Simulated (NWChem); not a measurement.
System: AlAsH4F2; SMILES of its parts [AsH3].[F][AlH][F]

Input file for NWChem:

```
start job
memory heap 200 mb stack 900 mb global 1100 mb
geometry units angstroms
  Al     0.447183     1.267968     0.320058
  H      1.885449     1.229193    -0.150131
  F      0.188425     0.958514     1.924602
  F     -0.623035     2.149018    -0.575306
  As    -0.084039    -1.182107    -0.431616
  H      0.497456    -1.619284    -1.733452
  H     -0.937694    -2.415355    -0.345335
  H      1.022730    -1.842180     0.311414
end
basis spherical
  * library 6-31g*
end
dft
  xc b3lyp
  iterations 150
end
driver
  maxiter 120
end
task dft optimize
task dft freq
```

Output (shortened):

```
             Northwest Computational Chemistry Package (NWChem) 7.3.0
             --------------------------------------------------------

 C1  symmetry detected

                             Geometry "geometry" -> ""
                             -------------------------

 Output coordinates in angstroms (scale by  1.889725989 to convert to a.u.)

  No.       Tag          Charge          X              Y              Z
 ---- ---------------- ---------- -------------- -------------- --------------
    1 Al                  13.0000     0.01239926    -1.30533515     0.39347460
    2 H                    1.0000     0.00157973    -1.16611892     1.90068794
    3 F                    9.0000     1.49230862    -1.51418397    -0.31612344
    4 F                    9.0000    -1.37673054    -1.82015384    -0.33355531
    5 As                  33.0000    -0.04835898     1.27259579    -0.05447475
    6 H                    1.0000    -0.92855843     2.08196414     0.83670927
    7 H                    1.0000     0.17801385     2.44157335    -0.97061815
    8 H                    1.0000     1.14341829     1.62531742     0.76282687

 Effective nuclear repulsion energy (a.u.)     334.8993879144

                                Z-matrix (autoz)
                                --------

 Units are Angstrom for bonds and degrees for angles

[...]

      ----------------------
      Optimization converged
      ----------------------

  Step       Energy      Delta E   Gmax     Grms     Xrms     Xmax
  ---- ---------------- -------- -------- -------- -------- --------
@   18   -2680.28089122 -7.6D-08  0.00002  0.00001  0.00052  0.00169
                                     ok       ok       ok       ok

                                Z-matrix (autoz)
                                --------

 Units are Angstrom for bonds and degrees for angles

[...]

 Rotational Constants
 --------------------
 A=   0.174701 cm-1  (  0.251351 K)
 B=   0.053775 cm-1  (  0.077369 K)
 C=   0.045021 cm-1  (  0.064774 K)

 Temperature                      =   298.15K
 frequency scaling parameter      =   1.0000

 Zero-Point correction to Energy  =   22.920 kcal/mol  (  0.036525 au)
 Thermal correction to Energy     =   27.667 kcal/mol  (  0.044090 au)
 Thermal correction to Enthalpy   =   28.259 kcal/mol  (  0.045033 au)

 Total Entropy                    =   88.402 cal/mol-K
   - Translational                =   40.785 cal/mol-K (mol. weight = 143.9312)
   - Rotational                   =   27.723 cal/mol-K (symmetry #  =        1)
   - Vibrational                  =   19.894 cal/mol-K

 Cv (constant volume heat capacity) =   23.070 cal/mol-K
   - Translational                  =    2.979 cal/mol-K
   - Rotational                     =    2.979 cal/mol-K
   - Vibrational                    =   17.111 cal/mol-K

[normal modes left out]

 ----------------------------------------------------------------------------
 Normal Eigenvalue ||           Projected Infra Red Intensities
  Mode   [cm**-1]  || [atomic units] [(debye/angs)**2] [(KM/mol)] [arbitrary]
 ------ ---------- || -------------- ----------------- ---------- -----------
    1       -0.000 ||    0.000003           0.000         0.003       0.001
    2       -0.000 ||    0.001166           0.027         1.137       0.235
    3       -0.000 ||    0.000733           0.017         0.714       0.148
    4       -0.000 ||    0.001328           0.031         1.294       0.268
    5        0.000 ||    0.000922           0.021         0.899       0.186
    6        0.000 ||    0.000991           0.023         0.966       0.200
    7       53.030 ||    0.000273           0.006         0.266       0.055
    8       96.854 ||    0.000175           0.004         0.171       0.035
    9       97.565 ||    0.004356           0.101         4.247       0.878
   10      184.284 ||    0.028557           0.659        27.839       5.756
   11      252.794 ||    0.027959           0.645        27.256       5.636
   12      299.805 ||    0.000189           0.004         0.184       0.038
   13      322.793 ||    0.044325           1.023        43.211       8.935
   14      579.235 ||    0.403812           9.316       393.656      81.397
   15      695.484 ||    0.076247           1.759        74.329      15.369
   16      763.240 ||    0.062684           1.446        61.107      12.635
   17      912.133 ||    0.147503           3.403       143.793      29.732
   18      931.682 ||    0.028223           0.651        27.514       5.689
   19     1014.045 ||    0.010324           0.238        10.064       2.081
   20     1015.334 ||    0.008314           0.192         8.105       1.676
   21     1985.733 ||    0.152073           3.508       148.249      30.654
   22     2260.550 ||    0.060953           1.406        59.420      12.286
   23     2287.074 ||    0.066529           1.535        64.856      13.410
   24     2288.483 ||    0.063001           1.453        61.416      12.699
 ----------------------------------------------------------------------------
```

Level: B3LYP/6-31G* (spherical d).
